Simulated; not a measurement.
A set of 12 reactions (ligand exchange), with CCSD(T)/CBS values in kJ/mol:

```json
{"reaction": "`N=CBCCF` + NH₃ → `N=CBN` + `CCF`", "ΔE": "-139.0"}
{"reaction": "`C=CS[Si](F)(F)F` + H₂Se → `F[Si](F)(F)[SeH]` + `C=CS`", "ΔE": "-1.5"}
{"reaction": "`[F][Ti]1234([Cl])([Cl])[C@H]5[C@@H]1[C@@H]2[C@@H]3[C@H]54` + H–F → `[F][Ti]1234([F])([Cl])[C@H]5[C@@H]1[C@@H]2[C@@H]3[C@H]54` + HCl", "ΔE": "-1.9"}
{"reaction": "`F[SiH](S)S` + HCl → `S[SiH](S)Cl` + H–F", "ΔE": "40.1"}
{"reaction": "`B[SiH](N)[SiH2]F` + PH₃ → `B[SiH](N)P` + `F[SiH3]`", "ΔE": "-39.8"}
{"reaction": "`C[O][Zn][NH2]` + `O[SiH3]` → `[NH2][Zn][O][SiH3]` + CH₃OH", "ΔE": "-35.3"}
{"reaction": "`[OH][SbH][NH][SiH3]` + `C=N` → `C=[N][SbH][OH]` + `N[SiH3]`", "ΔE": "15.3"}
{"reaction": "`F[C@H]1N[Si@@H]1[AlH2]` + `C/C=C/N` → `C/C=C\\[NH][AlH2]` + `FC1N[SiH2]1`", "ΔE": "-96.6"}
{"reaction": "`C=CB[SiH2][SiH3]` + `[OH][AlH2]` → `[AlH2][O]B[SiH2][SiH3]` + `C=C`", "ΔE": "-109.8"}
{"reaction": "`BN([SiH3])[SiH2]Cl` + H–F → `BN([SiH3])[SiH2]F` + HCl", "ΔE": "-39.6"}
{"reaction": "`C[N](C)[In]([NH2])[OH]` + HBr → `[NH2][In]([OH])[Br]` + `CNC`", "ΔE": "-135.9"}
{"reaction": "`BN([SiH3])[SiH2]Cl` + `C[SiH](N)O` → `C[SiH](N)O[SiH3]` + `BN[SiH2]Cl`", "ΔE": "-64.8"}
```

Program: an electronic-structure code. Geometries: PBE0-D4/def2-TZVP. ΔE: electronic, gas phase. CCSD(T)/CBS is the MP2 limit (def2-TZVPP, def2-QZVPP) plus CCSD(T) − MP2 in def2-TZVPP, frozen cores. This one scheme is used for every species. Double bonds are as drawn, so ΔE can hold a change between cis and trans. DFT in def2-TZVPP. B3LYP here is the variant with VWN-RPA as its local correlation; programs differ in this. Elements past krypton have def2 core potentials. For Br, In, Sb, Se, Ti outer-core shells are correlated without core-valence functions, which leaves a few kJ/mol of doubt a bond. Scalar relativity is left out up to krypton. Each species was taken in one conformer, which may not be the lowest.

Problem. Give the mean, mean absolute and largest difference (level minus CCSD(T)/CBS, kJ/mol) for: PBE0-D4, B3LYP-D4, ωB97X-V, B2PLYP, PBE, HF/def2-TZVPP, MP2/def2-TZVPP, SCS-MP2/def2-TZVPP, CCSD/def2-TZVPP, CCSD(T)/def2-TZVPP, HF/def2-QZVPP, MP2/def2-QZVPP, SCS-MP2/def2-QZVPP, MP2/CBS(def2). (Best estimate.)

Solution. Computed: 
| level | mean | mean absolute | largest |
| --- | --- | --- | --- |
| PBE0-D4 | -1.0 | 5.7 | 15.4 |
| B3LYP-D4 | -2.5 | 5.4 | -14.2 |
| ωB97X-V | -1.8 | 5.2 | -21.5 |
| B2PLYP | -3.5 | 6.1 | -10.0 |
| PBE | -2.1 | 8.4 | 23.1 |
| HF/def2-TZVPP | -6.2 | 17.1 | 47.7 |
| MP2/def2-TZVPP | -0.6 | 4.1 | -11.5 |
| SCS-MP2/def2-TZVPP | -1.4 | 2.8 | -10.3 |
| CCSD/def2-TZVPP | -1.3 | 4.8 | -14.7 |
| CCSD(T)/def2-TZVPP | -0.3 | 2.1 | -7.6 |
| HF/def2-QZVPP | -6.4 | 17.6 | 47.2 |
| MP2/def2-QZVPP | -0.5 | 4.7 | 15.1 |
| SCS-MP2/def2-QZVPP | -1.2 | 2.6 | -10.6 |
| MP2/CBS(def2) | -0.3 | 5.5 | 18.4 |

The largest T1 diagnostic in the set is 0.020, for `[F][Ti]1234([Cl])([Cl])[C@H]5[C@@H]1[C@@H]2[C@@H]3[C@H]54` (customary mark 0.02).

CCSD(T)/CBS is a level of theory with its own doubt, and the functionals carry their triple-zeta basis error, so these figures describe this set and don't rank the functionals.

Wall times of runs on species here (2 to 15 atoms): PBE0-D4/def2-TZVPP single point (43 runs), 0.15 to 11 s each on 2 to 4 threads, plus one NVIDIA H100 GPU for 5 of the runs; B3LYP-D4/def2-TZVPP single point (43 runs), 0.25 to 14 s each on 2 to 4 threads, plus one NVIDIA H100 GPU for 5 of the runs; CCSD(T)/def2-QZVPP single point (13 runs), 0.75 s to 5.6 min each on 2 to 4 threads, plus one NVIDIA H100 GPU for one of the runs; MP2/def2-QZVPP single point (28 runs), 3.5 to 48 s each on 2 to 4 threads, plus one NVIDIA H100 GPU for 6 of the runs; CCSD(T)/def2-TZVPP single point (41 runs), 0.25 s to 16 min each on 2 to 4 threads, plus one NVIDIA H100 GPU for 6 of the runs; PBE0-D4/def2-TZVP vibrational analysis (36 runs), 1.2 s to 5.5 min each on 2 to 4 threads, plus one NVIDIA H100 GPU for 4 of the runs. They ran on various AMD EPYC, Arm Neoverse and Intel Xeon processors (where recorded). Some hosts and some GPUs were shared, so the times are rough. The program was a development build.
